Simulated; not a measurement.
Reactions of `F[SiH]1S[CH]1[GeH3]`.

Isolated molecules relaxed with PBE0-D4/def2-TZVP; ΔE leaves out vibrations. CCSD(T)/CBS adds triple-zeta CCSD(T) − MP2 to the extrapolated MP2 energy (def2 sets, frozen cores). This one scheme is used for every species. For Ge outer-core shells are correlated without core-valence functions, which leaves a few kJ/mol of doubt a bond. Scalar relativity is left out up to krypton. Each species was taken in one conformer, which may not be the lowest.

(1) Order these by ΔE at CCSD(T)/CBS, lowest first. (An estimate is asked.)
A. `F[Si@H]1S[C@@H]1[GeH3]` + `[OH][GeH2][OH]` → `[OH][GeH]([OH])[GeH3]` + `F[SiH]1CS1`
B. `F[Si@H]1S[C@@H]1[GeH3]` + `C=S` → `S=[CH][GeH3]` + `F[SiH]1CS1`
C. `F[Si@H]1S[C@@H]1[GeH3]` + `CC#CO` → `CC#C[O][GeH3]` + `F[SiH]1CS1`
D. `F[Si@H]1S[C@@H]1[GeH3]` + H₂ → `F[SiH]1CS1` + GeH₄
E. `F[Si@H]1S[C@@H]1[GeH3]` + `N[SiH2][SiH3]` → `[SiH3][SiH2][NH][GeH3]` + `F[SiH]1CS1`
F. `F[Si@H]1S[C@@H]1[GeH3]` + `F[BH][AlH2]` → `[AlH2][BH][GeH3]` + `F[C@H]1S[Si@@H]1F`

Largest T1 diagnostic: 0.016, for `C=S`.

Results:

(1) C (-37.4 kJ/mol), A (-29.2 kJ/mol), D (-20.8 kJ/mol), E (-12.1 kJ/mol), B (+10.2 kJ/mol), F (+222.7 kJ/mol).

Wall-clock times of runs on species here: PBE0-D4/def2-TZVP vibrational analysis (11 runs), 0.15 s to 2.5 min each. They ran on 2 to 4 threads of various AMD EPYC, Arm Neoverse and Intel Xeon processors (where recorded). Some shared hosts; development build.
